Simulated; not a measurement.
`CBC(F)S` + `NC[SiH3]` → `CBNC[SiH3]` + `FCS`  (ligand exchange at a B–C bond)

Isolated molecules relaxed with PBE0-D4/def2-TZVP; ΔE leaves out vibrations. CCSD(T)/CBS adds triple-zeta CCSD(T) − MP2 to the extrapolated MP2 energy (def2 sets, frozen cores). Functionals use def2-TZVPP. B3LYP here is the variant with VWN-RPA as its local correlation; programs differ in this. One conformer a species, not always the lowest. Close contacts that the SMILES don't draw, and that count in the energies: S···B 2.17 Å in `CBC(F)S`.

```json
{"level": "PBE-D4", "ΔE (kJ/mol)": "-123.8", "difference from CCSD(T)/CBS": "11.5"}
{"level": "r2SCAN-D4", "ΔE (kJ/mol)": "-128.3", "difference from CCSD(T)/CBS": "7.0"}
{"level": "PBE0-D4", "ΔE (kJ/mol)": "-128.4", "difference from CCSD(T)/CBS": "6.9"}
{"level": "B3LYP-D4", "ΔE (kJ/mol)": "-140.3", "difference from CCSD(T)/CBS": "-5.0"}
{"level": "ωB97M-V", "ΔE (kJ/mol)": "-133.5", "difference from CCSD(T)/CBS": "1.8"}
{"level": "B2PLYP", "ΔE (kJ/mol)": "-141.3", "difference from CCSD(T)/CBS": "-6.0"}
{"level": "PBE0", "ΔE (kJ/mol)": "-130.0", "difference from CCSD(T)/CBS": "5.3"}
{"level": "B3LYP", "ΔE (kJ/mol)": "-144.0", "difference from CCSD(T)/CBS": "-8.7"}
{"level": "HF/def2-TZVPP", "ΔE (kJ/mol)": "-161.8", "difference from CCSD(T)/CBS": "-26.5"}
{"level": "SCS-MP2/def2-TZVPP", "ΔE (kJ/mol)": "-139.1", "difference from CCSD(T)/CBS": "-3.8"}
{"level": "CCSD/def2-TZVPP", "ΔE (kJ/mol)": "-140.6", "difference from CCSD(T)/CBS": "-5.3"}
{"level": "HF/def2-QZVPP", "ΔE (kJ/mol)": "-162.6", "difference from CCSD(T)/CBS": "-27.3"}
{"level": "SCS-MP2/def2-QZVPP", "ΔE (kJ/mol)": "-139.3", "difference from CCSD(T)/CBS": "-4.0"}
{"level": "HF/CBS(def2)", "ΔE (kJ/mol)": "-162.7", "difference from CCSD(T)/CBS": "-27.4"}
{"level": "MP2/CBS(def2)", "ΔE (kJ/mol)": "-132.6", "difference from CCSD(T)/CBS": "2.7"}
{"level": "CCSD/CBS(def2)", "ΔE (kJ/mol)": "-140.0", "difference from CCSD(T)/CBS": "-4.7"}
{"level": "CCSD(T)/CBS", "ΔE (kJ/mol)": "-135.3", "difference from CCSD(T)/CBS": "0"}
```

Largest T1 diagnostic among the species: 0.012.

In def2-TZVPP, CCSD(T) changes the Hartree–Fock value by +26.0 kJ/mol (the triples alone add +4.7 kJ/mol) and MP2 changes it by +28.6 kJ/mol. The D4 term adds +3.8 kJ/mol with B3LYP and +1.6 kJ/mol with PBE0; it sums over pairs of atoms, weighted by their polarisabilities, and B3LYP, whose exchange is more repulsive, gets the larger term. From PBE to PBE0 (25 % exact exchange), in def2-TZVPP and without D4, ΔE moves by −4.1 kJ/mol.

CCSD(T)/CBS has its own doubt, a few kJ/mol and more with outer-core shells, so smaller differences from it don't rank the levels.

Wall-clock times of runs on species here (6 to 15 atoms): PBE-D4/def2-TZVPP single point (4 runs), 1.4 to 2.2 s each on 2 to 4 threads; B3LYP-D4/def2-TZVPP single point (4 runs), 1.9 to 4.2 s each on 2 to 4 threads; B97M-V/def2-TZVPP single point (2 runs), 4.9 to 7.5 s each on 2 threads; wB97M-V/def2-TZVPP single point (4 runs), 5.5 to 9.5 s each on 2 to 4 threads; PBE0-D4/def2-TZVP relaxation (4 runs), 13 to 23 s each on 2 to 4 threads; CCSD(T)/def2-TZVPP single point (4 runs), 14 s to 3.5 min each on 2 to 4 threads. They ran on various Arm Neoverse and Intel Xeon processors. The hosts were shared with other jobs. The program was a development build.
